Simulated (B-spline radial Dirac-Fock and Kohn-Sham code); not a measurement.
**Compton profile of Cf⁶¹⁺**

System: californium as Cf⁶¹⁺ in the configuration 1s2 2s2 2p6 3s2 3p6 3d10 4s2 4p6 4d1.

These are calculated numbers from a radial atomic solver; the model is the impulse approximation on Dirac-Fock densities. pz is in atomic units of momentum; subshell profiles are per electron, for a selection of subshells; open shells are spread over both j values by their weights.

| pz | J total | J 2p3/2 | J 3s1/2 | J 3p3/2 | J 4d5/2 |
| --- | --- | --- | --- | --- | --- |
| 0 | 1.245 | 0.0141 | 0.0518 | 0.0339 | 0.0453 |
| 0.54 | 1.242 | 0.0141 | 0.0516 | 0.0339 | 0.0453 |
| 0.75 | 1.239 | 0.0141 | 0.0514 | 0.0339 | 0.0453 |
| 1.1 | 1.233 | 0.0141 | 0.0510 | 0.0339 | 0.0453 |
| 1.5 | 1.223 | 0.0141 | 0.0503 | 0.0339 | 0.0453 |
| 2.1 | 1.201 | 0.0141 | 0.0489 | 0.0339 | 0.0452 |
| 2.9 | 1.161 | 0.0141 | 0.0464 | 0.0338 | 0.0451 |
| 4.1 | 1.078 | 0.0141 | 0.0415 | 0.0334 | 0.0445 |
| 5.7 | 0.9403 | 0.0141 | 0.0339 | 0.0322 | 0.0416 |
| 7.9 | 0.7543 | 0.0140 | 0.0232 | 0.0289 | 0.0323 |
| 11 | 0.5742 | 0.0138 | 0.0118 | 0.0214 | 0.0154 |
| 16 | 0.3970 | 0.0129 | 0.00469 | 0.00934 | 0.00358 |
| 22 | 0.2388 | 0.0110 | 0.00412 | 0.00271 | 0.00291 |
| 31 | 0.1177 | 0.00746 | 0.00265 | 0.00159 | 0.00152 |
| 43 | 0.05451 | 0.00372 | 0.000649 | 0.00124 | 0.000353 |
| 60 | 0.02269 | 0.00123 | 0.000137 | 0.000470 | 4.45e-05 |

J(0) = 1.245. The 4p3/2 subshell gives the largest part, 20 %.

Mean momentum ⟨p⟩ by subshell (a.u.): 1s1/2 127, 2s1/2 44.9, 2p1/2 57.9, 2p3/2 44.6, 3s1/2 22.4, 3p1/2 26.6, 3p3/2 22.7, 3d3/2 27.1, 3d5/2 26.0, 4s1/2 13.6, 4p1/2 15.3, 4p3/2 13.9, 4d3/2 15.7, 4d5/2 15.3.
